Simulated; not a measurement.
The structure below was handed to an optimiser as a first guess. C2H4OSi2, drawn as O[Si]1=C=C1[SiH3].

```xyz
9

C     -0.1296    -0.4808    -0.3793
C      0.7303    -1.4123    -0.8052
Si     1.6681    -0.5147     0.0962
O      3.1485    -0.0221     0.8593
Si    -1.8107     0.2599    -0.3177
H      3.1634     0.7995     1.4500
H     -1.7563     1.6357    -0.8335
H     -2.2861     0.2746     1.0735
H     -2.7276    -0.5398    -1.1433
```
Charge 0, spin multiplicity 1.

Question: Describe the outcome of relaxing it with PBE/def2-TZVP, restricted as run.

Answer: After 24 energy evaluations the energy has fallen by 395.6 kJ/mol and it rearranges. Against the intended bonding: No longer counted as bonds: C1–Si3 (1.86 → 3.07 Å). The end point (C1): very flat minimum (lowest mode 4i cm⁻¹; its symmetry is not resolved).

Final geometry:
```xyz
9

C     -0.4577     0.1160     0.0452
C      0.7132     0.1168     0.4334
Si     2.3045     0.3609     1.3664
O      3.3167    -0.4791     0.3206
Si    -2.1806     0.0920    -0.5739
H      4.2397    -0.4794     0.6291
H     -2.4612     1.3875    -1.2611
H     -3.1180    -0.0787     0.5756
H     -2.3567    -1.0360    -1.5353
```

Another start of this set ends 191.2 kJ/mol lower at this level (bonds 1 C–C, 2 C–H, 2 C–Si, 2 H–Si, 2 O–Si; Cs). Bonds are judged by distance (1.2 times the sum of covalent radii, 1.32 for bridging hydrogen, 1.5 where pieces are held stiffly; atoms across a flat four-ring of two O, N, S or halogen bridges, and doubly bridged s-block atoms, are not joined).
